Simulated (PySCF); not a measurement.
Geometry:
| atom | x (Å) | y (Å) | z (Å) |
| --- | --- | --- | --- |
| W1 | 0.036 | -0.037 | 0.147 |
| O2 | 0.027 | -0.088 | 2.280 |
| H3 | -0.660 | 0.503 | 2.599 |
| C4 | 0.086 | -0.024 | -1.848 |
| O5 | 0.104 | -0.007 | -3.016 |
| C6 | 2.098 | -0.038 | 0.116 |
| O7 | 3.245 | -0.040 | 0.001 |
| C8 | -2.013 | -0.069 | 0.004 |
| O9 | -3.155 | -0.096 | -0.170 |
| C10 | 0.039 | 2.017 | 0.063 |
| O11 | 0.056 | 3.163 | -0.084 |
| C12 | 0.072 | -2.096 | 0.044 |
| O13 | 0.095 | -3.238 | -0.115 |

Total charge -1.

Geometry: PBE0-D3(BJ)/def2-SVP; GIAO shifts from PySCF 2.14, gas phase, scalar relativity only through the core potential, averaged over equivalent atoms.

At PBE0/pcSseg-1 (def2-TZVP on W) (232 basis functions, 53 s wall time on 1 thread of an Intel Xeon 6975P-C, shared host):
| atoms | δ (ppm) |
| --- | --- |
| O7/O9/O11/O13 | 390.5 |
| O5 | 382.8 |
| O2 | -93.3 |
| H3 | -4.91 |
| C4 | 214.6 |
| C6/C8/C10/C12 | 213.0 |

δ = σ(ref) − σ, references computed at the same level: $^{17}$O (334.56 ppm) against H2O; TMS for $^{1}$H (31.27 ppm), $^{13}$C (184.41 ppm).

Problem. Estimate the result of repeating the calculation with B3LYP/pcSseg-1 (def2-TZVP on W).

Solution. 
| atoms | δ at B3LYP/pcSseg-1 (def2-TZVP on W) | change |
| --- | --- | --- |
| O7/O9/O11/O13 | 391.7 | +1.2 |
| O5 | 386.9 | +4.1 |
| O2 | -83.0 | +10.3 |
| H3 | -4.80 | +0.11 |
| C4 | 216.0 | +1.4 |
| C6/C8/C10/C12 | 212.8 | -0.2 |

References, each an isolated molecule treated in the same way: $^{17}$O (σ = 334.04 ppm) vs H2O; TMS for $^{1}$H (σ = 31.38 ppm), $^{13}$C (σ = 179.24 ppm).

The largest change is at O2 (oxygen bonded to W, H). Cost: 232 basis functions, 36 s wall time on 1 thread of an Intel Xeon 6975P-C, shared host.

W is described by an effective core potential, so it has no shielding of its own here; spin–orbit effects on the atoms bonded to it, which can be large, are absent, and the values of these neighbours are rough. Unscaled 17O shifts of doubly bonded oxygen tend to come out too high, by tens of ppm or more. Experimental scales use liquid or dissolved standards, which lie at an offset from isolated H2O (liquid H2O: subtract about 36 ppm).
